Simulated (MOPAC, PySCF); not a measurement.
C$_{2}$H$_{14}$Si$_{3}$Sn, SMILES `C[CH2][Sn]([SiH3])([SiH3])[SiH3]` (C–C–Sn–Si torsion 58°), neutral singlet in the gas phase. 

Cartesian coordinates (Å):
```xyz
20

C     -1.4785    -1.9679     1.0337
C     -1.3945    -1.2044    -0.2789
Sn     0.1689     0.3111    -0.2834
Si     2.4234    -0.8203     0.2190
Si    -0.3183     2.0269     1.5695
Si     0.2887     1.5089    -2.5540
H     -2.2785    -2.7267     1.0087
H     -0.5388    -2.4955     1.2633
H     -1.6909    -1.3011     1.8848
H     -2.3404    -0.6881    -0.5066
H     -1.1872    -1.8787    -1.1249
H      2.7307    -1.8680    -0.8050
H      3.5293     0.1872     0.2102
H      2.3980    -1.4772     1.5637
H     -1.6289     2.7088     1.3294
H     -0.3797     1.3554     2.9057
H      0.7545     3.0682     1.6161
H     -1.0165     2.1674    -2.8731
H      1.3547     2.5576    -2.5314
H      0.6040     0.5367    -3.6470
```
Charge 0, multiplicity 1.

All levels are single points at this geometry (PBE0-D3(BJ)/def2-SVP); Pople sets use spherical d functions. Orbital energies aren't observables, and empty levels follow the basis.

M06-2X/def2-TZVP in PySCF gives dipole (D) = 0.92.

Estimate the dipole (D) from each of these levels: B3LYP-D3(BJ)/def2-TZVP in PySCF; M06-2X/6-31G* (LANL2DZ on Sn) in PySCF; PBE/6-31G* (LANL2DZ on Sn) in PySCF; SVWN5/6-31G* (LANL2DZ on Sn) in PySCF; HF/6-31G* (LANL2DZ on Sn) in PySCF; AM1 in MOPAC; PM3 in MOPAC; PM7 in MOPAC.


```json
[
 {"level": "B3LYP-D3(BJ)/def2-TZVP in PySCF", "dipole (D)": "1.06"},
 {"level": "M06-2X/6-31G* (LANL2DZ on Sn) in PySCF", "dipole (D)": "0.97"},
 {"level": "PBE/6-31G* (LANL2DZ on Sn) in PySCF", "dipole (D)": "1.14"},
 {"level": "SVWN5/6-31G* (LANL2DZ on Sn) in PySCF", "dipole (D)": "1.14"},
 {"level": "HF/6-31G* (LANL2DZ on Sn) in PySCF", "dipole (D)": "0.93"},
 {"level": "AM1 in MOPAC", "dipole (D)": "1.03"},
 {"level": "PM3 in MOPAC", "dipole (D)": "0.64"},
 {"level": "PM7 in MOPAC", "dipole (D)": "0.98"}
]
```
